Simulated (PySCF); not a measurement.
silicon monoxide (OSi), singlet, geometry from GFN2-xTB; PBE0/6-31G*, IEF-PCM(dimethylsulfoxide) (PySCF).

Input for PySCF:
```python
from pyscf import gto, scf, dft, solvent

mol = gto.Mole()
mol.atom = '''
    Si   -0.00000000   -0.00000000   -0.54858235
    O     0.00000000    0.00000000    0.96001912
'''
mol.basis = '6-31g*'
mol.verbose = 4
mol.build()

mf = dft.RKS(mol)
mf.xc = 'pbe0'
mf = mf.PCM()
mf.with_solvent.method = 'IEF-PCM'
mf.with_solvent.eps = 46.826
mf.with_solvent.vdw_scale = 1.1
mf.kernel()
```

What the program printed (banner, timings and long lists left out):

```
PySCF version 2.14.0

[INPUT] verbose = 4
[INPUT] num. atoms = 2
[INPUT] num. electrons = 22
[INPUT] charge = 0
[INPUT] spin (= nelec alpha-beta = 2S) = 0
[INPUT] symmetry False subgroup None
[INPUT] Mole.unit = angstrom
[INPUT] Symbol           X                Y                Z      unit          X                Y                Z       unit  Magmom
[INPUT]  1 Si     0.000000000000   0.000000000000  -0.548582350000 AA    0.000000000000   0.000000000000  -1.036670398270 Bohr   0.0
[INPUT]  2 O      0.000000000000   0.000000000000   0.960019120000 AA    0.000000000000   0.000000000000   1.814173211146 Bohr   0.0

nuclear repulsion = 39.286616645707
number of shells = 14
number of NR pGTOs = 78
number of NR cGTOs = 32
basis = 6-31g*
ecp = {}

******** <class 'pyscf.solvent._attach_solvent.PCMRKS'> ********
method = PCMRKS
initial guess = minao
damping factor = 0
level_shift factor = 0
DIIS = <class 'pyscf.scf.diis.CDIIS'>
diis_start_cycle = 1
diis_space = 8
diis_damp = 0
SCF conv_tol = 1e-09
SCF conv_tol_grad = None
SCF max_cycles = 50
direct_scf = True
direct_scf_tol = 1e-13
XC library pyscf.dft.libxc version 7.1.2
    S. Lehtola, C. Steigemann, M. J. T. Oliveira, and M. A. L. Marques,  SoftwareX 7, 1–5 (2018)
XC functionals = pbe0
    C. Adamo and V. Barone,  J. Chem. Phys. 110, 6158 (1999)
    M. Ernzerhof and G. E. Scuseria,  J. Chem. Phys. 110, 5029 (1999)
radial grids:
    Treutler-Ahlrichs [JCP 102, 346 (1995); DOI:10.1063/1.469408] (M4) radial grids

becke partition: Becke, JCP 88, 2547 (1988); DOI:10.1063/1.454033
pruning grids: <function nwchem_prune>
grids dens level: 3
symmetrized grids: False
atomic radii adjust function: <function treutler_atomic_radii_adjust>
small_rho_cutoff = 0
******** <class 'pyscf.solvent.pcm.PCM'> (In testing) ********

WARN: PCM is an experimental feature. It is still in testing.
Features and APIs may be changed in the future.

lebedev_order = 29 (302 grids per sphere)
eps = 46.826
frozen = False
Set gradient conv threshold to 3.16228e-05
Initial guess from minao.
tot grids = 33264
PCM E_diel = -0.000137996287723617
Solvent Energy = -0.000137996287723617
init E= -364.493093797892
  HOMO = -0.312657027598367  LUMO = -0.0821349957962496  gap/eV = 6.27282
PCM E_diel = -0.0475913143283381
Solvent Energy = -0.0475913143283381
cycle= 1 E= -364.307417970237  delta_E= 0.186  |g|= 0.944  |ddm|= 1.57
  HOMO = -0.142800027761866  LUMO = 0.024576034175677  gap/eV = 4.55453
PCM E_diel = -0.123616858277324
Solvent Energy = -0.123616858277324
cycle= 2 E= -362.93538869942  delta_E= 1.37  |g|= 2.39  |ddm|= 2.23
  HOMO = -0.31304887917104  LUMO = -0.0552276567361742  gap/eV = 7.01567
PCM E_diel = -0.0181144771195652
Solvent Energy = -0.0181144771195652
cycle= 3 E= -364.496466020898  delta_E= -1.56  |g|= 0.143  |ddm|= 1.79
  HOMO = -0.316930697291483  LUMO = -0.0536519187340659  gap/eV = 7.16418
PCM E_diel = -0.0125833167840459
Solvent Energy = -0.0125833167840459
cycle= 4 E= -364.501968903971  delta_E= -0.0055  |g|= 0.0103  |ddm|= 0.155
  HOMO = -0.313963928511573  LUMO = -0.05099939522207  gap/eV = 7.15563
PCM E_diel = -0.012482775450463
Solvent Energy = -0.012482775450463
cycle= 5 E= -364.501991011568  delta_E= -2.21e-05  |g|= 0.00104  |ddm|= 0.0119
  HOMO = -0.313940562082848  LUMO = -0.0509523654071996  gap/eV = 7.15627
PCM E_diel = -0.0124517489905784
Solvent Energy = -0.0124517489905784
cycle= 6 E= -364.50199129982  delta_E= -2.88e-07  |g|= 0.000142  |ddm|= 0.00114
  HOMO = -0.313998814160286  LUMO = -0.0510026010046865  gap/eV = 7.15649
PCM E_diel = -0.0124471505025474
Solvent Energy = -0.0124471505025474
cycle= 7 E= -364.501991303804  delta_E= -3.98e-09  |g|= 7.31e-05  |ddm|= 0.000225
  HOMO = -0.313997033920004  LUMO = -0.05099994841327  gap/eV = 7.15652
PCM E_diel = -0.012448344561812
Solvent Energy = -0.012448344561812
cycle= 8 E= -364.501991304843  delta_E= -1.04e-09  |g|= 2.29e-05  |ddm|= 5.85e-05
  HOMO = -0.313997850452454  LUMO = -0.0510002735550105  gap/eV = 7.15653
PCM E_diel = -0.0124488452539243
Solvent Energy = -0.0124488452539243
cycle= 9 E= -364.50199130495  delta_E= -1.08e-10  |g|= 2.01e-06  |ddm|= 1.42e-05
  HOMO = -0.313998140703507  LUMO = -0.0510004026282689  gap/eV = 7.15653
PCM E_diel = -0.0124490129203624
Solvent Energy = -0.0124490129203624
Extra cycle  E= -364.501991304947  delta_E= 3.3e-12  |g|= 4.59e-06  |ddm|= 4.04e-06
converged SCF energy = -364.501991304947
```
